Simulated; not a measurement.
# Which is lower?

Two relaxed structures of CH$_{5}$BOSi, singlet (PBE0-D4/def2-TZVP; forces vanish, vibrations not checked).

A:

```xyz
9
angstrom
B -0.8511 0.5103 -1.0234
O 0.4699 0.8211 -1.0419
C 1.0612 0.1572 0.1190
Si -0.6242 -0.5913 0.6569
H -1.5928 0.9202 -1.8645
H 1.8381 -0.5291 -0.2227
H 1.5143 0.9107 0.7657
H -0.6872 -2.0789 0.6344
H -1.1281 -0.1202 1.9765
```

B:

```csv
atom,x (Å),y (Å),z (Å)
B1,0.1204,0.5764,-1.0282
O2,1.0232,0.9901,-1.9655
C3,0.5173,-0.4842,-0.0073
Si4,-0.6415,-0.9760,1.1460
H5,-0.9856,1.0628,-1.0256
H6,1.5132,-0.9196,-0.0113
H7,0.6650,1.6577,-2.5535
H8,-0.4085,-1.9931,2.1978
H9,-2.0040,-0.4036,1.1778
```

Basis: def2-TZVPP; cores frozen in the correlated methods. B3LYP uses VWN-RPA correlation.

(1) Which structure is lower at CCSD(T), and by how much? (To be estimated.)

T1 diagnostic: at most 0.016.

Answers

(1) Computed: B, by 12.79 kcal/mol (electronic energy, against the other). By their contacts, A is CH₅BOSi ([BH]1[O][CH2][SiH2]1) and B is CH₅BOSi ([OH][BH][CH][SiH2]).

All methods give the same order:

```tsv
method	E(B) − E(A) (kcal/mol)
PBE-D4	-11.59
r2SCAN-D4	-13.21
PBE0-D4	-10.72
B3LYP-D4	-14.42
wB97M-V	-12.09
HF	-13.18
MP2	-14.93
CCSD	-12.45
CCSD(T)	-12.79
```

Labels in which every atom is bracketed show which atoms are joined, not bond orders.

For scale, one of the runs: CCSD(T)/def2-TZVPP, 205 basis functions, launched by `dft run in.yaml --threads 2 --pin off --events-out ev --progress --plain --max-ram 4352MiB`. Time: 71 s of wall clock on 2 CPU threads of an Arm Neoverse V1; the host was shared. Peak host memory: 2.6 GiB.
